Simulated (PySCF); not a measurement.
Estimate the missing entries of this data sheet.

Compound: C₆H₈S.
SMILES: `C#C[C@@H]1CCSC1`

```tsv
property	level	value
point group	PBE0-D3(BJ)/def2-SVP	C1
rotational constants A, B, C	PBE0-D3(BJ)/def2-SVP	5.416, 1.388, 1.158 GHz
dipole moment	B3LYP/def2-SVPD	1.53 D
HOMO energy	B3LYP/def2-SVPD	?
LUMO energy	B3LYP/def2-SVPD	0.05 eV
lowest singlet excitation	TDDFT B3LYP/def2-SVPD	?
strongest line among the 10 lowest singlet transitions	TDDFT B3LYP/def2-SVPD	?
lowest triplet excitation (Tamm–Dancoff)	TDA B3LYP/def2-SVPD	4.62 eV
static isotropic polarisability	B3LYP/def2-SVPD	89.2 au
vertical ionisation energy	ΔSCF B3LYP/def2-SVPD	8.50 eV
electronic spatial extent ⟨r²⟩ about the centre of nuclear charge	B3LYP/def2-SVPD	?
13C chemical shifts (computed TMS as zero) by class	GIAO PBE0/pcSseg-1	?
1H chemical shifts (computed TMS as zero) by class	GIAO PBE0/pcSseg-1	2.80 (1 H), 2.70 (1 H), 2.66 (1 H), 2.58 (1 H), 2.38 (1 H), 2.03 (1 H), 1.99 (1 H), 1.49 (1 H) ppm
isotropic shieldings of nuclei other than C and H, by class	GIAO PBE0/pcSseg-1	?
```

Gas-phase values; electronic properties from PySCF, density fitting. Isolated species at its PBE0-D3(BJ)/def2-SVP geometry (one conformer only).

**Question.** The lowest singlet excitation?

**Answer.** 5.02 eV (247 nm, f = 0.000).

**Question.** What is the electronic spatial extent ⟨r²⟩ about the centre of nuclear charge?

**Answer.** 1003 bohr².

**Question.** Give the strongest line among the 10 lowest singlet transitions.

**Answer.** S4 at 6.12 eV (203 nm, f = 0.022).

**Question.** The 13C chemical shifts (computed TMS as zero) by class?

**Answer.** 86.7 (1 C), 76.3 (1 C), 41.4 (1 C), 39.7 (1 C), 36.0 (1 C), 35.1 (1 C) ppm.

**Question.** Give the HOMO energy.

**Answer.** -6.16 eV.

**Question.** The isotropic shieldings of nuclei other than C and H, by class?

**Answer.** 522 (1 S) ppm.

In wavenumbers S1 is 40500 cm⁻¹ (1 eV = 8065.54 cm⁻¹). The rotational constants make it an asymmetric top with κ = (2B − A − C)/(A − C) = -0.89, nearer the prolate limit (−1). In atomic units the dipole is 0.60 e·bohr (1 au = 2.5417 D). The principal polarisabilities are 69.0, 82.3 and 116.1 au; their mean is the isotropic value.

Wall times with 15 atoms in the input: PBE0/pcSseg-1 NMR shielding, 19 s; PBE0-D3(BJ)/def2-SVP geometry optimisation, 33 s; TDDFT B3LYP/def2-SVPD, 68 s. They ran on one thread (processor not recorded). Each time covers all that its run computed.
